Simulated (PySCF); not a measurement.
Input for PySCF:
```python
from pyscf import gto, scf, mp

mol = gto.Mole()
mol.atom = '''
    C    -1.34062645   -0.25966587   -0.01125242
    C     0.21626183    0.03938918   -0.00046918
    O     0.95675427   -0.95319656   -0.04878472
    O     0.52496979    1.23833985    0.06043305
    H    -1.75985557    0.00983710    0.95822432
    H    -1.52384791   -1.31573598   -0.20416257
    H    -1.82390135    0.34641276   -0.77691885
'''
mol.basis = 'def2-sv(p)'
mol.charge = -1
mol.verbose = 4
mol.build()

mf = scf.RHF(mol)
mf = mf.density_fit(auxbasis='def2-universal-jkfit')
mf.kernel()

pt = mp.MP2(mf)
pt.kernel()
print('E(MP2) = %.10f' % pt.e_tot)
```

Task: What does this run give for the SCF-reference HOMO energy, nuclear repulsion energy, MP2 correlation energy, total energy, SCF-reference Mulliken (on the basis functions themselves) charges in atom order, SCF-reference HOMO-LUMO gap?

Result: 
| Property | Result |
|---|---|
| SCF-reference HOMO energy | -4.48 eV |
| nuclear repulsion energy | 112.1408 Eh |
| MP2 correlation energy | -0.6242 Eh |
| total energy | -227.6663 Eh |
| SCF-reference Mulliken (on the basis functions themselves) charges in atom order | C1 -0.39, C2 0.38, O3 -0.61, O4 -0.62, H5 0.08, H6 0.08, H7 0.08 |
| SCF-reference HOMO-LUMO gap | 14.12 eV |
